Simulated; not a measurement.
Reactions of `C=C(Br)BC`.

Computed with an electronic-structure code on PBE0-D4/def2-TZVP structures; ΔE is electronic, products minus reactants. CCSD(T)/CBS is the MP2 limit (def2-TZVPP, def2-QZVPP) plus CCSD(T) − MP2 in def2-TZVPP, frozen cores. This one scheme is used for every species. For Br, Se outer-core shells are correlated without core-valence functions, which leaves a few kJ/mol of doubt a bond. Scalar relativity is left out up to krypton. Each species was taken in one conformer, which may not be the lowest.

```csv
reaction,MP2/CBS(def2) (eV),HF/CBS(def2) (eV)
`C=C(Br)BC` + `NBO` → `CBBN` + `C=C(O)Br`,2.66,2.61
`C=C(Br)BC` + `FC=[Se]` → `CBC=[Se]` + `C=C(F)Br`,0.38,0.43
`C=C(Br)BC` + CH₃OH → `C=C(Br)OC` + `BC`,0.96,0.87
`C=C(Br)BC` + `CNC` → `CBN(C)C` + `C=CBr`,-1.19,-1.10
`C=C(Br)BC` + `BOC` → `CBBOC` + `C=CBr`,0.79,0.68
`C=C(Br)BC` + `[SiH3]S` → `CBS[SiH3]` + `C=CBr`,-0.61,-0.55
`C=C(Br)BC` + `BS` → `BSBC` + `C=CBr`,-0.38,-0.40
`C=C(Br)BC` + `NBN` → `CBNBN` + `C=CBr`,-0.90,-0.99
`C=C(Br)BC` + SiH₄ → `C=C([SiH3])Br` + `BC`,0.35,0.32
`C=C(Br)BC` + `C=C(N)N` → `C=C(N)NC` + `BC(=C)Br`,0.98,0.84
```

Q: Give the CCSD(T)/CBS values in the same order. (Estimate.)

A: Computed: 2.57, 0.34, 0.94, -1.20, 0.70, -0.59, -0.35, -0.93, 0.36, 0.95 eV.

Largest T1 diagnostic: 0.018, for `CBC=[Se]`.

Wall-clock times of runs on species here: PBE0-D4/def2-TZVP vibrational analysis (22 runs), 8 s to 3.4 min each. They ran on 2 to 4 threads of various AMD EPYC, Arm Neoverse and Intel Xeon processors (where recorded), plus one NVIDIA H100 GPU for one of the runs. Some shared hosts and GPUs; development build.
